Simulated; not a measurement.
Reactions of Cl₂FGa, SMILES `[F][Ga]([Cl])[Cl]`.

Computed with an electronic-structure code on PBE0-D4/def2-TZVP structures; ΔE is electronic, products minus reactants. CCSD(T)/CBS is the MP2 limit (def2-TZVPP, def2-QZVPP) plus CCSD(T) − MP2 in def2-TZVPP, frozen cores. This one scheme is used for every species. DFT in def2-TZVPP. def2 core potentials past Kr. For Br, Ga, In, Se outer-core shells are correlated without core-valence functions, which leaves a few kJ/mol of doubt a bond. Scalar relativity is left out up to krypton. One conformer a species, not always the lowest.

```json
{"reaction": "`[F][Ga]([Cl])[Cl]` + `[OH][In]([Cl])[Br]` → `[F][Ga]([Cl])[Br]` + `[OH][In]([Cl])[Cl]`", "B2PLYP (kJ/mol)": "8", "RPA@PBE/def2-TZVPP (kJ/mol)": "7", "CCSD/CBS(def2) (kJ/mol)": "9", "CCSD(T)/CBS(def2) (kJ/mol)": "9"}
{"reaction": "`[F][Ga]([Cl])[Cl]` + `CNC` → `C[N](C)[Ga]([Cl])[Cl]` + H–F", "B2PLYP (kJ/mol)": "34", "RPA@PBE/def2-TZVPP (kJ/mol)": "21", "CCSD/CBS(def2) (kJ/mol)": "18", "CCSD(T)/CBS(def2) (kJ/mol)": "14"}
{"reaction": "`[F][Ga]([Cl])[Cl]` + NH₃ → `[NH2][Ga]([Cl])[Cl]` + H–F", "B2PLYP (kJ/mol)": "36", "RPA@PBE/def2-TZVPP (kJ/mol)": "31", "CCSD/CBS(def2) (kJ/mol)": "22", "CCSD(T)/CBS(def2) (kJ/mol)": "22"}
{"reaction": "`[F][Ga]([Cl])[Cl]` + `C#C` → `C#[C][Ga]([F])[Cl]` + HCl", "B2PLYP (kJ/mol)": "71", "RPA@PBE/def2-TZVPP (kJ/mol)": "59", "CCSD/CBS(def2) (kJ/mol)": "69", "CCSD(T)/CBS(def2) (kJ/mol)": "67"}
{"reaction": "`[F][Ga]([Cl])[Cl]` + CH₃OH → `O[CH2][Ga]([F])[Cl]` + HCl", "B2PLYP (kJ/mol)": "122", "RPA@PBE/def2-TZVPP (kJ/mol)": "117", "CCSD/CBS(def2) (kJ/mol)": "120", "CCSD(T)/CBS(def2) (kJ/mol)": "117"}
{"reaction": "`[F][Ga]([Cl])[Cl]` + CH₄ → `[CH3][Ga]([Cl])[Cl]` + H–F", "B2PLYP (kJ/mol)": "80", "RPA@PBE/def2-TZVPP (kJ/mol)": "74", "CCSD/CBS(def2) (kJ/mol)": "65", "CCSD(T)/CBS(def2) (kJ/mol)": "64"}
{"reaction": "`[F][Ga]([Cl])[Cl]` + H₂Se → `[Cl][Ga]([Cl])[SeH]` + H–F", "B2PLYP (kJ/mol)": "-26", "RPA@PBE/def2-TZVPP (kJ/mol)": "-26", "CCSD/CBS(def2) (kJ/mol)": "-37", "CCSD(T)/CBS(def2) (kJ/mol)": "-40"}
{"reaction": "`[F][Ga]([Cl])[Cl]` + `OC(F)Cl` → `[Cl][GaH][Cl]` + `OC(F)(F)Cl`", "B2PLYP (kJ/mol)": "121", "RPA@PBE/def2-TZVPP (kJ/mol)": "116", "CCSD/CBS(def2) (kJ/mol)": "119", "CCSD(T)/CBS(def2) (kJ/mol)": "119"}
{"reaction": "`[F][Ga]([Cl])[Cl]` + `C[SiH3]` → `C[SiH2][Ga]([F])[Cl]` + HCl", "B2PLYP (kJ/mol)": "73", "RPA@PBE/def2-TZVPP (kJ/mol)": "70", "CCSD/CBS(def2) (kJ/mol)": "69", "CCSD(T)/CBS(def2) (kJ/mol)": "66"}
{"reaction": "`[F][Ga]([Cl])[Cl]` + NH₃ → `[NH2][Ga]([F])[Cl]` + HCl", "B2PLYP (kJ/mol)": "65", "RPA@PBE/def2-TZVPP (kJ/mol)": "59", "CCSD/CBS(def2) (kJ/mol)": "60", "CCSD(T)/CBS(def2) (kJ/mol)": "60"}
```

Largest T1 diagnostic: 0.014, for `[OH][In]([Cl])[Cl]`.

Wall-clock times of runs on species here (2 to 12 atoms): PBE0-D4/def2-TZVPP single point (24 runs), 0.15 to 10 s each on 2 to 4 threads; MP2/def2-QZVPP single point (15 runs), 7.5 to 48 s each on 2 to 4 threads, plus one NVIDIA H100 GPU for one of the runs; PBE0-D4/def2-TZVP relaxation (24 runs), 0.65 s to 3.9 min each on 2 to 4 threads, plus one NVIDIA H100 GPU for one of the runs; PBE0-D4/def2-TZVP vibrational analysis (24 runs), 1.2 s to 4.5 min each on 2 to 4 threads, plus one NVIDIA H100 GPU for one of the runs. They ran on various AMD EPYC, Arm Neoverse and Intel Xeon processors (where recorded). Some hosts and some GPUs were shared, and the program was a development build.
